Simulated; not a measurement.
Results of a calculation; reference values are marked as such.
All-electron atom: Bk35+ in [Kr] 4d10 4f14 5s2. Level of theory: scalar-relativistic Kohn-Sham, SCAN, spin-polarised, spherical densities, finite nucleus; meta-GGA in the generalised Kohn-Sham scheme; Fermi nuclear charge, rms radius 5.82 fm (estimated from 0.836 A^(1/3) + 0.57 fm) (a radial shooting solver on a logarithmic mesh with Libxc functionals).

Normalised radial functions P(r) = r R(r), r in bohr:

r	4p	4d	4f
0.00165	0.0305	0.0003	0.0000
0.002131	0.0454	0.0006	0.0000
0.002753	0.0674	0.0011	0.0000
0.003556	0.0996	0.0022	0.0000
0.004593	0.1458	0.0043	0.0000
0.005934	0.2109	0.0082	0.0001
0.007665	0.2997	0.0159	0.0002
0.009901	0.4156	0.0303	0.0005
0.01289	0.5614	0.0578	0.0014
0.01665	0.7147	0.1060	0.0033
0.02151	0.8464	0.1883	0.0081
0.02779	0.8975	0.3208	0.0190
0.0359	0.7863	0.5167	0.0432
0.04637	0.4368	0.7723	0.0940
0.0599	-0.1558	1.0426	0.1939
0.07737	-0.8341	1.2141	0.3729
0.1007	-1.2558	1.1029	0.6706
0.1301	-0.9889	0.5588	1.0662
0.1681	0.0371	-0.3889	1.5029
0.2172	1.3265	-1.3992	1.8311
0.2805	2.0730	-1.9705	1.8822
0.3624	1.8597	-1.8153	1.5824
0.4681	1.0723	-1.1552	1.0447
0.6046	0.3900	-0.4924	0.5089
0.7873	0.0769	-0.1221	0.1593
1.017	0.0078	-0.0167	0.0301
1.314	0.0003	-0.0010	0.0028
1.697	0.0000	0.0000	0.0001

4p: eigenvalue -2343.9 eV, 2 radial nodes at r = 0.0564, 0.167 bohr, <r> = 0.314 bohr, 90 % of the charge inside 0.452 bohr. 4d: eigenvalue -1945.5 eV, 1 radial node at r = 0.153 bohr, <r> = 0.322 bohr, 90 % of the charge inside 0.473 bohr. 4f: eigenvalue -1540.8 eV, 0 radial nodes, <r> = 0.309 bohr, 90 % of the charge inside 0.470 bohr.

The calculation behind this needed 0.23 s on one thread (processor not recorded).
